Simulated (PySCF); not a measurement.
**Relativistic terms along the 4-electron series**

Hartree-Fock calculated with PySCF 2.14 for the closed shells 1s1/2, 2s1/2, each ion in its own even-tempered s, p basis with a Gaussian nucleus. DC is four-component Dirac-Coulomb; Gaunt and Breit enter at first order (for levels, after relaxing the spinors in their mean field); X2C-1e keeps the bare 1/r₁₂; QED is absent.

Interval 2p3/2 − 2p1/2 (empty levels) in eV:

```csv
ion,bare X2C-1e,screened X2C-1e,DC,DC+Breit,bare/DC+Breit,screened/DC+Breit
F⁵⁺,0.1317,0.1024,0.1045,0.09302,1.416,1.101
Ge²⁸⁺,40.39,37.83,38.17,37.15,1.087,1.018
Ru⁴⁰⁺,157.3,149.9,151.0,148.1,1.062,1.012
Cs⁵¹⁺,410.6,394.8,397.6,391.3,1.049,1.009
Dy⁶²⁺,911.9,882.0,887.9,875.9,1.041,1.007
Ir⁷³⁺,1824,1771,1783,1762,1.035,1.005
Ac⁸⁵⁺,3594,3498,3524,3486,1.031,1.003
Rf¹⁰⁰⁺,7853,7651,7722,7646,1.027,1.001
```

Problem. Estimate the missing row, Sc¹⁷⁺.

Solution. The calculation gives bare X2C-1e 6.584; screened X2C-1e 5.953; DC 6.026; DC+Breit 5.778; bare/DC+Breit 1.140; screened/DC+Breit 1.030.

The bare one-electron operator overshoots most at low Z (ratio 1.42 for F⁵⁺, 1.03 for Rf¹⁰⁰⁺), because the two-electron spin-orbit terms, set mainly by the inner electrons, fall against the nuclear term as σ/Z; here (ratio − 1) × Z is 3.7 for the first ion and 2.8 for the last. From Z = 21 to 104 the DC+Breit interval grows as Z to the power 4.49.

Time and hardware: 9 timed runs behind this took 42 s to 2.3 min of wall time each (median 96 s), on one thread of various Arm Neoverse and Intel Xeon processors. The hosts were shared with other jobs, which can slow a run.
